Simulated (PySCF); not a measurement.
PySCF job for ammonium (H4N), SMILES [NH4+], charge +1, M06-2X/def2-TZVPD. Geometry optimised at r2SCAN-D4/def2-TZVPD.

```python
import numpy as np
from pyscf import gto, scf, dft, lo
from pyscf.data import radii
from pyscf.prop.polarizability import rks as pol

mol = gto.M(
    atom='''
    N    -0.00000000   -0.00000000   -0.00000000
    H     0.59115434   -0.59115434    0.59115434
    H    -0.59115434   -0.59115434   -0.59115434
    H    -0.59115434    0.59115435    0.59115435
    H     0.59115434    0.59115433   -0.59115434
    ''',
    basis='def2-TZVPD',
    charge=1,
    spin=0,
    symmetry=True,
    max_memory=1600,
    verbose=4,
)
mf = dft.RKS(mol, xc='m06-2x').density_fit(auxbasis='def2-universal-jkfit')
mf.grids.level = 4
mf.conv_tol = 1e-10
mf.max_cycle = 100
mf.kernel()
mf.analyze()

# [left out here: the lines that compute and print the populations, bond orders and multipoles]
```

Program output:

```
PySCF version 2.14.0

[INPUT] verbose = 4
[INPUT] num. atoms = 5
[INPUT] num. electrons = 10
[INPUT] charge = 1
[INPUT] spin (= nelec alpha-beta = 2S) = 0
[INPUT] symmetry True subgroup None
[INPUT] Mole.unit = angstrom
[INPUT] Symbol           X                Y                Z      unit          X                Y                Z       unit  Magmom
[INPUT]  1 N      0.000000000000   0.000000000000   0.000000000000 AA    0.000000000000   0.000000000000   0.000000000000 Bohr   0.0
[INPUT]  2 H      0.591154340000  -0.591154340000   0.591154340000 AA    1.117119799948  -1.117119799948   1.117119799948 Bohr   0.0
[INPUT]  3 H     -0.591154340000  -0.591154340000  -0.591154340000 AA   -1.117119799948  -1.117119799948  -1.117119799948 Bohr   0.0
[INPUT]  4 H     -0.591154340000   0.591154350000   0.591154350000 AA   -1.117119799948   1.117119818845   1.117119818845 Bohr   0.0
[INPUT]  5 H      0.591154340000   0.591154330000  -0.591154340000 AA    1.117119799948   1.117119781051  -1.117119799948 Bohr   0.0

nuclear repulsion = 16.3698896536802
point group symmetry = Td, use subgroup D2
symmetry origin: [0.00000000e+00 0.00000000e+00 1.71793285e-09]
symmetry axis x: [1.00000000e+00 1.40967154e-09 1.40967116e-09]
symmetry axis y: [-1.40967154e-09  1.00000000e+00  1.40967154e-09]
symmetry axis z: [-1.40967116e-09 -1.40967154e-09  1.00000000e+00]
num. orbitals of irrep A = 22
num. orbitals of irrep B1 = 17
num. orbitals of irrep B2 = 17
num. orbitals of irrep B3 = 17
number of shells = 33
number of NR pGTOs = 96
number of NR cGTOs = 73
basis = def2-TZVPD
ecp = {}


[settings echo left out]
init E= -57.155588908557
HOMO (B3) = -0.558663050115496  LUMO (A) = -0.012164120582959  gap/eV = 14.87099
cycle= 1 E= -56.873223593201  delta_E= 0.282  |g|= 0.185  |ddm|= 1.18
HOMO (B3) = -0.934978521604727  LUMO (A) = -0.216132693963171  gap/eV = 19.56079
cycle= 2 E= -56.8825604818458  delta_E= -0.00934  |g|= 0.128  |ddm|= 0.176
HOMO (B3) = -0.896108928679023  LUMO (A) = -0.206976445278134  gap/eV = 18.75225
cycle= 3 E= -56.8853737229585  delta_E= -0.00281  |g|= 0.0302  |ddm|= 0.0731
HOMO (B2) = -0.895586019144423  LUMO (A) = -0.206166650765883  gap/eV = 18.76006
cycle= 4 E= -56.8855450456531  delta_E= -0.000171  |g|= 0.00161  |ddm|= 0.017
HOMO (B3) = -0.895890912130113  LUMO (A) = -0.206228877249774  gap/eV = 18.76666
cycle= 5 E= -56.8855457083909  delta_E= -6.63e-07  |g|= 8.9e-05  |ddm|= 0.00318
HOMO (B3) = -0.895880672817383  LUMO (A) = -0.206225681664336  gap/eV = 18.76647
cycle= 6 E= -56.8855457127837  delta_E= -4.39e-09  |g|= 1.67e-05  |ddm|= 0.000413
HOMO (B3) = -0.89588409291543  LUMO (A) = -0.206226924702076  gap/eV = 18.76653
cycle= 7 E= -56.885545712862  delta_E= -7.83e-11  |g|= 5.91e-07  |ddm|= 4.86e-05
HOMO (B3) = -0.895884222086618  LUMO (A) = -0.206227016688068  gap/eV = 18.76653
Extra cycle  E= -56.8855457128618  delta_E= 2.42e-13  |g|= 2.76e-07  |ddm|= 9.76e-07
converged SCF energy = -56.8855457128618
**** SCF Summaries ****
Total Energy =                         -56.885545712861770
Nuclear Repulsion Energy =              16.369889653680190
One-electron Energy =                 -104.977370278220377
Two-electron Energy =                   31.721934911678421
Two-electron Coulomb Energy =           39.822313059286209
DFT Exchange-Correlation Energy =       -8.100378147607788
HOMO-LUMO gap [eV] =                    18.766528437574365
Wave-function symmetry = A
occupancy for each irrep:      A   B1   B2   B3
                               2    1    1    1
**** MO energy ****
MO #1 (A #1), energy= -15.1173351839743 occ= 2
MO #2 (A #2), energy= -1.35315907666557 occ= 2
MO #3 (B1 #1), energy= -0.895884223337514 occ= 2
MO #4 (B2 #1), energy= -0.895884222086618 occ= 2
MO #5 (B3 #1), energy= -0.895884222086618 occ= 2
MO #6 (A #3), energy= -0.206227016688068 occ= 0
MO #7 (B1 #2), energy= -0.119834583535476 occ= 0
MO #8 (B2 #2), energy= -0.119834583464906 occ= 0
MO #9 (B3 #2), energy= -0.119834583464883 occ= 0
MO #10 (B2 #3), energy= -0.0798825366217594 occ= 0
MO #11 (B3 #3), energy= -0.0798825366217369 occ= 0
MO #12 (B1 #3), energy= -0.0798825359739244 occ= 0
MO #13 (A #4), energy= -0.0454421866675905 occ= 0
MO #14 (A #5), energy= -0.0454421864289007 occ= 0
MO #15 (A #6), energy= 0.0266122981658583 occ= 0
MO #16 (B1 #4), energy= 0.0952951448851027 occ= 0
MO #17 (B2 #4), energy= 0.0952951445034929 occ= 0
MO #18 (B3 #4), energy= 0.0952951445039343 occ= 0
MO #19 (A #7), energy= 0.0978182266320466 occ= 0
MO #20 (B1 #5), energy= 0.110137156532811 occ= 0
MO #21 (B2 #5), energy= 0.110137156619737 occ= 0
MO #22 (B3 #5), energy= 0.110137156619736 occ= 0
MO #23 (B1 #6), energy= 0.200760573130516 occ= 0
MO #24 (B2 #6), energy= 0.200760573421298 occ= 0
MO #25 (B3 #6), energy= 0.200760573422257 occ= 0
MO #26 (A #8), energy= 0.227245090806518 occ= 0
MO #27 (A #9), energy= 0.227245091226571 occ= 0
MO #28 (B1 #7), energy= 0.391582564213626 occ= 0
MO #29 (B2 #7), energy= 0.391582563505306 occ= 0
MO #30 (B3 #7), energy= 0.391582563505268 occ= 0
MO #31 (A #10), energy= 0.445637642022618 occ= 0
MO #32 (B1 #8), energy= 0.527023647256485 occ= 0
MO #33 (B2 #8), energy= 0.5270236480839 occ= 0
MO #34 (B3 #8), energy= 0.52702364808603 occ= 0
MO #35 (A #11), energy= 0.61595566351442 occ= 0
MO #36 (A #12), energy= 1.04941138536195 occ= 0
MO #37 (A #13), energy= 1.04941138570441 occ= 0
MO #38 (B2 #9), energy= 1.11103199058528 occ= 0
MO #39 (B3 #9), energy= 1.11103199058527 occ= 0
MO #40 (B1 #9), energy= 1.1110319918963 occ= 0
MO #41 (B1 #10), energy= 1.3854006902388 occ= 0
MO #42 (B2 #10), energy= 1.38540069133042 occ= 0
MO #43 (B3 #10), energy= 1.38540069133042 occ= 0
MO #44 (B1 #11), energy= 1.73281591880234 occ= 0
MO #45 (B2 #11), energy= 1.73281592025015 occ= 0
MO #46 (B3 #11), energy= 1.73281592025056 occ= 0
MO #47 (A #14), energy= 1.84764712888117 occ= 0
MO #48 (B1 #12), energy= 2.07152237330851 occ= 0
MO #49 (B2 #12), energy= 2.07152237558786 occ= 0
MO #50 (B3 #12), energy= 2.07152237558788 occ= 0
MO #51 (A #15), energy= 2.27911182165793 occ= 0
MO #52 (A #16), energy= 2.27911182834415 occ= 0
MO #53 (A #17), energy= 2.42903994900416 occ= 0
MO #54 (B1 #13), energy= 2.43643258882071 occ= 0
MO #55 (B2 #13), energy= 2.43643258946564 occ= 0
MO #56 (B3 #13), energy= 2.43643258946558 occ= 0
MO #57 (A #18), energy= 2.80864079812208 occ= 0
MO #58 (B2 #14), energy= 2.98504574803206 occ= 0
MO #59 (B3 #14), energy= 2.98504574803216 occ= 0
MO #60 (B1 #14), energy= 2.98504575602622 occ= 0
MO #61 (B2 #15), energy= 4.09087349255151 occ= 0
MO #62 (B3 #15), energy= 4.09087349255151 occ= 0
MO #63 (B1 #15), energy= 4.09087349520107 occ= 0
MO #64 (A #19), energy= 4.40892595709267 occ= 0
MO #65 (A #20), energy= 4.40892595781171 occ= 0
MO #66 (B1 #16), energy= 4.55409789267624 occ= 0
MO #67 (B2 #16), energy= 4.55409789385581 occ= 0
MO #68 (B3 #16), energy= 4.55409789385583 occ= 0
MO #69 (B1 #17), energy= 5.04291897270436 occ= 0
MO #70 (B2 #17), energy= 5.04291898147684 occ= 0
MO #71 (B3 #17), energy= 5.04291898147685 occ= 0
MO #72 (A #21), energy= 5.54952097984053 occ= 0
MO #73 (A #22), energy= 31.7276649931124 occ= 0
 ** Mulliken pop on meta-lowdin orthogonal AOs  **
 ** Mulliken pop  **
pop of  0 N 1s            1.99996
pop of  0 N 2s            1.26055
pop of  0 N 3s            0.00147
pop of  0 N 4s            0.00218
pop of  0 N 5s            0.00013
pop of  0 N 6s            0.00002
pop of  0 N 2px           1.34761
pop of  0 N 2py           1.34761
pop of  0 N 2pz           1.34761
pop of  0 N 3px           0.00146
pop of  0 N 3py           0.00146
pop of  0 N 3pz           0.00146
pop of  0 N 4px           0.00131
pop of  0 N 4py           0.00131
pop of  0 N 4pz           0.00131
pop of  0 N 3dxy          0.00192
pop of  0 N 3dyz          0.00192
pop of  0 N 3dz^2         0.00000
pop of  0 N 3dxz          0.00192
pop of  0 N 3dx2-y2       0.00000
pop of  0 N 4dxy          0.00013
pop of  0 N 4dyz          0.00013
pop of  0 N 4dz^2         0.00000
pop of  0 N 4dxz          0.00013
pop of  0 N 4dx2-y2       0.00000
pop of  0 N 5dxy          0.00068
pop of  0 N 5dyz          0.00068
pop of  0 N 5dz^2         0.00000
pop of  0 N 5dxz          0.00068
pop of  0 N 5dx2-y2       0.00000
pop of  0 N 4f-3          0.00006
pop of  0 N 4f-2          0.00208
pop of  0 N 4f-1          0.00004
pop of  0 N 4f+0          0.00010
pop of  0 N 4f+1          0.00004
pop of  0 N 4f+2          0.00000
pop of  0 N 4f+3          0.00006
pop of  1 H 1s            0.65316
pop of  1 H 2s            0.00604
pop of  1 H 3s            0.00500
pop of  1 H 2px           0.00068
pop of  1 H 2py           0.00068
pop of  1 H 2pz           0.00068
pop of  1 H 3px           0.00076
pop of  1 H 3py           0.00076
pop of  1 H 3pz           0.00076
pop of  2 H 1s            0.65316
pop of  2 H 2s            0.00604
pop of  2 H 3s            0.00500
pop of  2 H 2px           0.00068
pop of  2 H 2py           0.00068
pop of  2 H 2pz           0.00068
pop of  2 H 3px           0.00076
pop of  2 H 3py           0.00076
pop of  2 H 3pz           0.00076
pop of  3 H 1s            0.65316
pop of  3 H 2s            0.00604
pop of  3 H 3s            0.00500
pop of  3 H 2px           0.00068
pop of  3 H 2py           0.00068
pop of  3 H 2pz           0.00068
pop of  3 H 3px           0.00076
pop of  3 H 3py           0.00076
pop of  3 H 3pz           0.00076
pop of  4 H 1s            0.65316
pop of  4 H 2s            0.00604
pop of  4 H 3s            0.00500
pop of  4 H 2px           0.00068
pop of  4 H 2py           0.00068
pop of  4 H 2pz           0.00068
pop of  4 H 3px           0.00076
pop of  4 H 3py           0.00076
pop of  4 H 3pz           0.00076
 [note: PySCF takes these on meta-Lowdin orbitals]
 ** Mulliken atomic charges  **
charge of    0N =     -0.32597
charge of    1H =      0.33149
charge of    2H =      0.33149
charge of    3H =      0.33149
charge of    4H =      0.33149

WARN: System has nonzero charge 1; the dipole moment is origin-dependent.
Location of origin: [0. 0. 0.]

Dipole moment(X, Y, Z, Debye): -0.00000,  0.00000,  0.00000
Mulliken charges [-0.7083  0.4271  0.4271  0.4271  0.4271] spin [0. 0. 0. 0. 0.]
lowdin charges [0.3238 0.169  0.169  0.169  0.169 ] spin [0. 0. 0. 0. 0.]
meta_lowdin charges [-0.326   0.3315  0.3315  0.3315  0.3315] spin [0. 0. 0. 0. 0.]
IAO charges [-0.4827  0.3707  0.3707  0.3707  0.3707] spin [0. 0. 0. 0. 0.]
bond order N1-H2: Mayer 0.815, Wiberg (Lowdin) 0.958
bond order N1-H3: Mayer 0.815, Wiberg (Lowdin) 0.958
bond order N1-H4: Mayer 0.815, Wiberg (Lowdin) 0.958
bond order N1-H5: Mayer 0.815, Wiberg (Lowdin) 0.958
dipole / D [-0.  0.  0.] traceless quadrupole (Buckingham) / D A [[-0. -0. -0.]
 [-0. -0.  0.]
 [-0.  0.  0.]]
ESP charges [-0.8569  0.4642  0.4642  0.4642  0.4642]
Isotropic polarizability 9.12304382458
Polarizability anisotropy 1.96710168156e-08
```

The calculation finished and met its thresholds.

Cost: about 19 core-seconds (a rough figure).
